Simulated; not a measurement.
Values are calculated unless marked as measured or tabulated.
All-electron atom: Rn I in [Hg] 6p5 5f1 (not the ground configuration).

Code: a radial shooting solver on a logarithmic mesh with Libxc functionals. Model: Dirac Kohn-Sham, LDA (Slater exchange, Perdew-Wang correlation), spin-unpolarised, spherical densities, finite nucleus; open shells fill j = l - 1/2 first; Fermi nuclear charge, rms radius 5.6915 fm.

Energy parts (eV):
| part | energy |
|---|---|
| total | -642170.68 |
| kinetic | 760463.73 |
| electron-nucleus | -1635547.07 |
| Hartree | 244113.04 |
| exchange-correlation | -11200.38 |

Orbitals (lengths in bohr, moments of r in powers of bohr):
1s1/2: occ. 2; eigenvalue (eV) -98287.85; <1/r> 109.1; small-component weight 1.09e-01
2s1/2: occ. 2; eigenvalue (eV) -17889.76; <1/r> 27.22; small-component weight 2.53e-02
2p1/2: occ. 2; eigenvalue (eV) -17227.75; <1/r> 27.19; small-component weight 2.55e-02
2p3/2: occ. 4; eigenvalue (eV) -14480.19; <1/r> 21.08; small-component weight 2.21e-02
3s1/2: occ. 2; eigenvalue (eV) -4391.972; <1/r> 9.958; small-component weight 8.59e-03
3p1/2: occ. 2; eigenvalue (eV) -4088.490; <1/r> 9.878; small-component weight 8.55e-03
3p3/2: occ. 4; eigenvalue (eV) -3467.204; <1/r> 8.269; small-component weight 7.56e-03
3d3/2: occ. 4; eigenvalue (eV) -2968.768; <1/r> 8.174; small-component weight 7.45e-03
3d5/2: occ. 6; eigenvalue (eV) -2838.568; <1/r> 7.828; small-component weight 7.20e-03
4s1/2: occ. 2; eigenvalue (eV) -1051.497; <1/r> 4.252; small-component weight 3.03e-03
4p1/2: occ. 2; eigenvalue (eV) -917.3198; <1/r> 4.146; small-component weight 2.93e-03
4p3/2: occ. 4; eigenvalue (eV) -760.8926; <1/r> 3.587; small-component weight 2.55e-03
4d3/2: occ. 4; eigenvalue (eV) -542.2618; <1/r> 3.400; small-component weight 2.34e-03
4d5/2: occ. 6; eigenvalue (eV) -513.1080; <1/r> 3.278; small-component weight 2.25e-03
4f5/2: occ. 6; eigenvalue (eV) -227.3867; <1/r> 2.975; small-component weight 1.90e-03
4f7/2: occ. 8; eigenvalue (eV) -220.3405; <1/r> 2.929; small-component weight 1.86e-03
5s1/2: occ. 2; eigenvalue (eV) -208.1185; <1/r> 1.825; small-component weight 8.88e-04
5p1/2: occ. 2; eigenvalue (eV) -159.2623; <1/r> 1.709; small-component weight 7.99e-04
5p3/2: occ. 4; eigenvalue (eV) -126.2998; <1/r> 1.504; small-component weight 6.73e-04
5d3/2: occ. 4; eigenvalue (eV) -56.1156; <1/r> 1.250; small-component weight 4.84e-04
5d5/2: occ. 6; eigenvalue (eV) -51.6640; <1/r> 1.205; small-component weight 4.56e-04
5f5/2: occ. 1; eigenvalue (eV) -0.4368; <1/r> 0.06437; small-component weight 9.12e-07
5f7/2: occ. 0; eigenvalue (eV) -0.4367; <1/r> 0.06435; small-component weight 9.10e-07
6s1/2: occ. 2; eigenvalue (eV) -28.9435; <1/r> 0.7102; small-component weight 1.74e-04
6p1/2: occ. 2; eigenvalue (eV) -17.2007; <1/r> 0.6012; small-component weight 1.26e-04
6p3/2: occ. 3; eigenvalue (eV) -13.2005; <1/r> 0.5215; small-component weight 9.67e-05

The highest occupied level is 5f5/2 at -0.437 eV. The density falls to 0.001 e/bohr^3 at r = 4.27 bohr. Summed over all electrons, <r^2> = 390.9 bohr^2, which gives a Langevin (diamagnetic) susceptibility term of -310 x 10^-6 cm^3/mol.

Run time: the run behind this took 0.21 s of wall time on one thread (processor not recorded).
